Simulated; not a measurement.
## Ligand exchange: C2H5FSn + C2H7N → C2H7NSn + C2H5F

Species: C2H5FSn `C[CH2][Sn][F]`, singlet; C2H7N (ethanamine) `CCN`, singlet; C2H7NSn `C[CH2][Sn][NH2]`, singlet; C2H5F `CCF`, singlet. The partners trade F for NH2: Sn–F and C–NH2 bonds give way to Sn–NH2 and C–F.

Shapes, held fixed at every level: PBE0-D4/def2-TZVP. Flexible molecules stand in one conformer, not always the lowest. Programs: an electronic-structure code. The zero-point and thermal change to 298 K, harmonic and unscaled (PBE0-D4/def2-TZVP), is -2.4 kJ/mol.

```json
{"level": "HF/def2-SVP", "kind": "Hartree–Fock", "ΔH(298 K) (kJ/mol)": "+62.4", "less CCSD(T)/def2-TZVPP": "+10.1", "core time (sum over the molecules)": "–"}
{"level": "PBE-D4/def2-TZVPP", "kind": "GGA", "ΔH(298 K) (kJ/mol)": "+58.1", "less CCSD(T)/def2-TZVPP": "+5.8", "core time (sum over the molecules)": "24 s"}
{"level": "wB97M-V/def2-TZVPP", "kind": "range-separated hybrid", "ΔH(298 K) (kJ/mol)": "+59.1", "less CCSD(T)/def2-TZVPP": "+6.8", "core time (sum over the molecules)": "99 s"}
{"level": "wB97X-V/def2-TZVPP", "kind": "range-separated hybrid", "ΔH(298 K) (kJ/mol)": "+61.2", "less CCSD(T)/def2-TZVPP": "+8.9", "core time (sum over the molecules)": "72 s"}
{"level": "B2PLYP/def2-TZVPP", "kind": "double hybrid", "ΔH(298 K) (kJ/mol)": "+57.4", "less CCSD(T)/def2-TZVPP": "+5.1", "core time (sum over the molecules)": "51 s"}
{"level": "CCSD/def2-SVP", "kind": "coupled cluster or CI", "ΔH(298 K) (kJ/mol)": "+61.4", "less CCSD(T)/def2-TZVPP": "+9.1", "core time (sum over the molecules)": "–"}
{"level": "CCSD(T)/def2-TZVPP", "kind": "coupled cluster or CI", "ΔH(298 K) (kJ/mol)": "+52.3", "less CCSD(T)/def2-TZVPP": "0.0", "core time (sum over the molecules)": "21 min"}
```

The highest level, CCSD(T)/def2-TZVPP, gives ΔH(298 K) = +52.3 kJ/mol; the levels span +52.3 to +62.4. The column of differences is taken from that level and isn't an error. No measured value is set beside it here. For atoms past krypton def2 sets carry core potentials with scalar relativity. Correlated rows may include outer-core shells of Sn, which these sets cover unevenly. Core time is wall time times threads, on shared x86 and Arm servers, and rough.

Run times: 28 timed runs behind this (inputs of 8 to 11 atoms) needed 0.85 s to 3 min of wall time each (median 6.3 s), on 2 to 4 threads of Arm Neoverse V1 or Arm Neoverse V2 (where recorded). Of these: PBE-D4/def2-TZVPP single point (4 runs), 1.2 to 2.5 s each; CCSD(T)/def2-SVP single point (4 runs), 0.85 to 6.5 s each; wB97X-V/def2-TZVPP single point (4 runs), 3.1 to 7.5 s each; wB97M-V/def2-TZVPP single point (4 runs), 4.1 to 11 s each; CCSD(T)/def2-TZVPP single point (4 runs), 9.5 s to 3 min each; PBE0-D4/def2-TZVP vibrational analysis (4 runs), 30 s to 2.4 min each. Each time covers all that its run computed. Some hosts were shared, and the program was a development build.
